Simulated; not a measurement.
Mg4+, configuration [He] 2p4 3s2 (not the ground configuration). Method: non-relativistic Kohn-Sham, PBE, spin-polarised, spherical densities, point nucleus; open shells are filled with parallel spins first; computed with a radial shooting solver on a logarithmic mesh with Libxc functionals.

Local quantities along the radius. ELF = 1/(1 + alpha^2) is the electron localisation function; alpha = (tau - tau_W)/tau_unif compares the Pauli kinetic energy density with that of the uniform gas (summed over spins); -r V(r) is the screened charge that the Kohn-Sham potential of spin up presents (atomic units).

| r (bohr) | ELF | alpha | -r V(r) |
|---|---|---|---|
| 0.006584 | 1.000 | 0.007949 | 11.87 |
| 0.008303 | 1.000 | 0.008401 | 11.83 |
| 0.01039 | 1.000 | 0.008985 | 11.78 |
| 0.0131 | 1.000 | 0.009807 | 11.71 |
| 0.01639 | 1.000 | 0.01091 | 11.63 |
| 0.02067 | 1.000 | 0.01252 | 11.52 |
| 0.02607 | 1.000 | 0.01491 | 11.39 |
| 0.03261 | 1.000 | 0.01843 | 11.23 |
| 0.04113 | 0.999 | 0.02426 | 11.03 |
| 0.05145 | 0.999 | 0.03383 | 10.80 |
| 0.06489 | 0.997 | 0.05197 | 10.51 |
| 0.08118 | 0.993 | 0.08673 | 10.20 |
| 0.1024 | 0.973 | 0.1650 | 9.822 |
| 0.1291 | 0.891 | 0.3497 | 9.408 |
| 0.1615 | 0.640 | 0.7508 | 8.974 |
| 0.2037 | 0.329 | 1.428 | 8.492 |
| 0.2548 | 0.247 | 1.746 | 8.023 |
| 0.3214 | 0.365 | 1.319 | 7.579 |
| 0.4021 | 0.559 | 0.8882 | 7.146 |
| 0.5071 | 0.650 | 0.7341 | 6.683 |
| 0.6395 | 0.557 | 0.8919 | 6.213 |
| 0.8 | 0.225 | 1.857 | 5.765 |
| 1.009 | 0.049 | 4.394 | 5.343 |
| 1.262 | 0.150 | 2.376 | 5.090 |
| 1.592 | 0.851 | 0.4178 | 4.966 |
| 1.991 | 0.994 | 0.07895 | 4.747 |
| 2.511 | 1.000 | 0.01775 | 4.525 |
| 3.167 | 1.000 | 0.004721 | 4.433 |
| 3.963 | 1.000 | 0.001493 | 4.258 |
| 4.997 | 1.000 | 0.0005040 | 4.098 |

On this mesh the ELF has minima near r = 0.25, 1.0 bohr, which separate the shells, and maxima near 0.51 (0.65).

The calculation behind this needed 0.09 s of wall time on one thread (processor not recorded).
